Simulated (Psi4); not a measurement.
The Psi4 input:
```
memory 2 GB

molecule {
1 1
  C    -1.07175812    0.22592028   -1.22993607
  C     0.05452937    0.08696644   -0.32398934
  C     1.41248998    0.31471623   -0.78567211
  Cl   -0.21158326   -0.33507559    1.24940613
  H    -1.38008408    1.28080775   -1.23721118
  H    -0.79585246   -0.00096702   -2.26031663
  H    -1.94708572   -0.34181909   -0.91872643
  H     1.80922614   -0.63456906   -1.17219178
  H     2.09125907    0.61704149    0.01054638
  H     1.44788511    1.01017346   -1.62441962
}

set basis cc-pv(d+d)z

energy('cam-b3lyp')
print_variables()
```

Problem. Estimate the nuclear repulsion energy that CAM-B3LYP/cc-pV(D+d)Z in Psi4 returns for this input.

Solution. 159.8995 Eh

Problem. Estimate the number of basis functions that CAM-B3LYP/cc-pV(D+d)Z returns for this input.

Solution. 95

Problem. Predict the total energy from CAM-B3LYP/cc-pV(D+d)Z.

Solution. -577.7622 Eh
